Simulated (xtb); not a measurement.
C₂H₆AuClS, triplet, at the geometry of the source list (GFN-xTB shapes and energies of metal compounds can be far from the true ones) (this is chloro(dimethyl sulfide)gold(I), whose ground state is a closed-shell singlet; the triplet set here is an excited state).

Here is a job for xtb.
```
$ xtb mol.xyz --gfn 2 --chrg 0 --uhf 2 --json

# file mol.xyz
11

Au     1.61860000    -1.58070000     0.01030000
Cl     3.69980000    -2.33190000     0.39400000
C     -0.21670000     0.79500000    -1.33070000
S     -0.54120000    -0.71430000    -0.36290000
C     -0.95800000     0.05260000     1.23660000
H      0.54380000     1.39440000    -0.84120000
H     -1.14600000     1.34890000    -1.42720000
H      0.13020000     0.47760000    -2.30840000
H     -0.14980000     0.69980000     1.56060000
H     -1.09920000    -0.75350000     1.94880000
H     -1.88160000     0.61220000     1.12010000
```

**Question.** What does this run give for the total energy, dipole moment, partial charges in atom order?

**Answer.** 
The total energy comes out as -18.8569 Eh, the dipole moment comes out as 4.20 D and the partial charges in atom order comes out as Au1 0.35, Cl2 -0.27, C3 -0.08, S4 -0.20, C5 -0.08, H6 0.04, H7 0.05, H8 0.05, H9 0.04, H10 0.05, H11 0.05.
